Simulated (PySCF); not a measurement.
Level of theory: PySCF with PBE-D3(BJ)/def2-TZVP // B3LYP-D3(BJ)/def2-SVP. All species are isolated molecules in the gas phase. One relaxed conformer stands for a flexible species; it need not be the lowest. Excitations are Tamm–Dancoff values on a coarser integration grid. The basis has no diffuse functions, so Rydberg states are missing or too high.

Reference species: [B(CH3)3(H2O)] (neutral, multiplicity 1).

The HOMO–LUMO gap comes out as 5.51 eV, the S1 oscillator strength comes out as 0.010 and the S1 excitation (TDA) comes out as 5.54 eV.

Changed species: [B(CH3)3(NCH)] (adduct with NCH; the reference has adduct with H2O).

**Question.** Give the shifts of the HOMO–LUMO gap, S1 oscillator strength and S1 excitation (TDA).

**Answer.** the HOMO–LUMO gap falls by 1.32 eV, to 4.19 eV; the S1 oscillator strength is nearly the same; the S1 excitation (TDA) falls by 1.35 eV, to 4.19 eV.
